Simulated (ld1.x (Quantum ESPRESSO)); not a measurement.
Values are calculated unless marked as measured or tabulated.
# Hardness and transferability of assorted potentials

Generated with ld1.x 7.5 (TM, RRKJ, ultrasoft, PAW), atompaw 4.2 or ONCVPSP 4.0.1. The cutoff is in Ry: for ld1.x and atompaw files where the sum of valence levels is converged to 10 mRy in a Bessel basis, for ONCV files where the hardest occupied wave has 1 mHa per electron of residual kinetic energy. The error is the largest all-electron minus pseudo excitation energy over each file’s own test configurations (ionisations up to +4, promotions, holes and added fractions of an electron), all of which were solved. The labels leave out finer settings (local radius, basis sizes, second energies), which also bear on the numbers. Spin-polarised tests are not counted. The rows are a selection from randomly drawn settings: files with unsolved tests, undetermined cutoffs or missed reference levels are left out.

A true bound ghost makes a file unfit for plane-wave use even where its test errors are small: the radial tests pick states by their node count and pass the ghost by.

```tsv
element	potential	cutoff (Ry)	largest error (meV)	bound ghosts
F	TM, PW91, scalar-relativistic, rc 0.85/1.45 (sp), local smoothed, core correction yes, reference 2s2 2p4.5	100	+2505	none
Sb	TM semilocal, PBE, scalar-relativistic, rc 2.00/2.60/1.40 (spd), local d, core correction yes, reference 4d10 5s2 5p3	100	-261	none
I	TM, PBE, scalar-relativistic, rc 1.35/1.90/2.22 (spd), local smoothed, core correction yes, reference 5s2 5p5	70	+21	none
Re	TM semilocal, PBE, non-relativistic, rc 3.05/3.50/1.75 (spd), local p, core correction no, reference 5d5 6s2 6p0	35	+169	none
Au	PAW, PBE, scalar-relativistic, rc 2.45/4.00/2.20 (spd), local smoothed, core correction yes, reference 5d10 6s1 6p0	25	-284	none
Hg	TM, PBEsol, scalar-relativistic, rc 1.00/1.15/1.95 (spd), local p, core correction yes, reference 5s2 5p6 5d10 6s0 6p0	160	+1544	none
Am	TM, PBE, scalar-relativistic, rc 3.10/3.50/2.90 (spd), local s, core correction no, reference 6d1 7s2 7p0	10	+147	none
```

(1) Fill in the row for Mn: TM, PBEsol, scalar-relativistic, rc 2.25/2.35/0.95 (spd), local p, core correction yes, reference 3d5 4s0.5 4p0.

## Answers

(1) cutoff 200 Ry, largest error -308 meV, bound ghosts: s.

Time and hardware: 8 timed runs behind this took 1.2 to 3.5 s of wall time each (median 1.9 s), on one thread (processor not recorded).
